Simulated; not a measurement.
`CSC(N)F` + `CCCCCCCCCCC` → `CCCCCCCCCCCC` + `NC(F)S`  (formal exchange of groups at a C–S bond)

Gas-phase electronic energies from the program, PBE0-D4/def2-TZVP geometries. CBS: MP2 limit from def2 TZ/QZ plus the TZ coupled-cluster correction, frozen cores. Functionals use def2-TZVPP. B3LYP here is the variant with VWN-RPA as its local correlation; programs differ in this. One conformer a species, not always the lowest.

`CSC(N)F`:

```xyz
11

C    -0.012   -0.572    1.846
S     0.107   -1.186    0.162
C    -0.195    0.343   -0.739
N     0.027    0.095   -2.098
F     0.626    1.362   -0.223
H    -1.004   -0.165    2.049
H     0.749    0.182    2.042
H     0.154   -1.430    2.498
H    -1.216    0.696   -0.575
H    -0.208    0.886   -2.680
H     0.973   -0.212   -2.281
```

`CCCCCCCCCCC`:

```xyz
35

C    -3.134    0.568   -3.708
C    -1.744    0.206   -3.213
C    -1.228    1.151   -2.141
C     0.160    0.787   -1.642
C     0.739    1.762   -0.624
C    -0.080    1.924    0.655
C    -0.368    0.629    1.405
C     0.874   -0.123    1.857
C     0.546   -1.370    2.661
C     1.764   -2.123    3.182
C     2.643   -2.711    2.090
H    -3.149    1.574   -4.136
H    -3.860    0.549   -2.890
H    -3.482   -0.125   -4.477
H    -1.749   -0.817   -2.817
H    -1.043    0.199   -4.055
H    -1.215    2.176   -2.535
H    -1.937    1.160   -1.304
H     0.135   -0.224   -1.217
H     0.842    0.730   -2.498
H     1.755    1.444   -0.368
H     0.844    2.746   -1.094
H     0.452    2.611    1.322
H    -1.031    2.414    0.419
H    -0.981   -0.034    0.782
H    -0.982    0.861    2.283
H     1.475   -0.395    0.984
H     1.502    0.544    2.462
H    -0.088   -1.087    3.509
H    -0.059   -2.047    2.044
H     2.360   -1.450    3.810
H     1.425   -2.929    3.841
H     3.465   -3.292    2.514
H     2.067   -3.377    1.440
H     3.083   -1.935    1.459
```

`CCCCCCCCCCCC`:

Z-matrix (Å, degrees):
```
C
C 1 1.518
H 1 1.094 2 111.1
H 1 1.092 2 111.7 3 -120.3
H 1 1.094 2 111.0 3 119.5
C 2 1.519 1 113.1 3 -59.4
H 2 1.096 1 109.6 3 178.7
H 2 1.096 1 109.7 3 62.7
C 6 1.519 2 113.6 1 -178.1
H 6 1.098 2 109.2 1 -56.0
H 6 1.097 2 109.3 1 59.3
C 9 1.520 6 113.1 2 -177.9
H 9 1.096 6 108.8 2 59.4
H 9 1.098 6 109.5 2 -55.9
C 12 1.524 9 114.4 6 -178.7
H 12 1.096 9 109.6 6 -54.8
H 12 1.096 9 108.7 6 59.9
C 15 1.527 12 116.6 9 62.2
H 15 1.097 12 108.6 9 -60.5
H 15 1.096 12 108.6 9 -175.3
C 18 1.531 15 115.2 12 62.1
H 18 1.095 15 107.2 12 -176.9
H 18 1.095 15 110.1 12 -63.0
C 21 1.527 18 116.1 15 -90.2
H 21 1.097 18 108.7 15 33.4
H 21 1.096 18 109.0 15 148.1
C 24 1.521 21 113.8 18 -68.9
H 24 1.097 21 108.6 18 170.4
H 24 1.093 21 110.1 18 54.9
C 27 1.524 24 114.0 21 -177.7
H 27 1.096 24 108.6 21 -55.8
H 27 1.097 24 110.1 21 59.7
C 30 1.520 27 114.0 24 -67.3
H 30 1.097 27 109.1 24 55.6
H 30 1.095 27 108.9 24 170.9
H 33 1.093 30 111.3 27 -177.6
H 33 1.092 30 112.0 27 62.2
H 33 1.094 30 110.8 27 -57.9
```

`NC(F)S`:

```xyz
8

N    -1.082    0.149    0.617
C     0.150   -0.319    0.128
F     1.069   -0.392    1.151
S     0.821    0.778   -1.169
H    -1.136    1.154    0.697
H    -1.876   -0.223    0.120
H     0.032   -1.329   -0.268
H     2.021    0.182   -1.276
```

```
             level  ΔE (kJ/mol)  difference from CCSD(T)/CBS
            PBE-D4         15.8                          1.1
         r2SCAN-D4         17.3                          2.6
           PBE0-D4         14.6                         -0.1
          B3LYP-D4         15.5                          0.8
           ωB97X-V         14.8                          0.1
            B2PLYP         21.1                          6.4
               PBE         22.6                          7.9
            r2SCAN         20.9                          6.2
              PBE0         21.3                          6.6
             B3LYP         24.8                         10.1
    MP2/def2-TZVPP         14.1                         -0.6
CCSD(T)/def2-TZVPP         11.5                         -3.2
     HF/def2-QZVPP         24.1                          9.4
    MP2/def2-QZVPP         15.9                          1.2
SCS-MP2/def2-QZVPP         17.5                          2.8
    CCSD/CBS(def2)         15.4                          0.7
       CCSD(T)/CBS         14.7                            0
```

Largest T1 diagnostic among the species: 0.011.

In def2-TZVPP, CCSD(T) changes the Hartree–Fock value by −12.5 kJ/mol (the triples alone add −0.7 kJ/mol) and MP2 changes it by −10.0 kJ/mol. The D4 term adds −9.3 kJ/mol with B3LYP and −6.7 kJ/mol with PBE0; it sums over pairs of atoms, weighted by their polarisabilities, and B3LYP, whose exchange is more repulsive, gets the larger term.

CCSD(T)/CBS has its own doubt, a few kJ/mol and more with outer-core shells, so smaller differences from it don't rank the levels.

Wall times of runs on species here (8 to 38 atoms): PBE0-D4/def2-TZVPP single point (4 runs), 2 to 22 s each on 2 to 11 threads, plus one NVIDIA H100 GPU for 2 of the runs; B3LYP-D4/def2-TZVPP single point (4 runs), 3.2 to 27 s each on 2 to 11 threads, plus one NVIDIA H100 GPU for 2 of the runs; r2SCAN-D4/def2-TZVPP single point (4 runs), 2.7 to 20 s each on 2 to 11 threads, plus one NVIDIA H100 GPU for 2 of the runs; MP2/def2-QZVPP single point (4 runs), 16 to 29 s each on 2 to 11 threads, plus one NVIDIA H100 GPU for 2 of the runs; PBE0-D4/def2-TZVP relaxation (4 runs), 17 to 60 s each on 2 to 11 threads, plus one NVIDIA H100 GPU for 2 of the runs; CCSD(T)/def2-TZVPP single point (4 runs), 62 s to 6.1 min each on 2 to 11 threads, plus one NVIDIA H100 GPU for 2 of the runs. They ran on various AMD EPYC, Arm Neoverse and Intel Xeon processors. The hosts were shared, so the times are rough. The program was a development build.
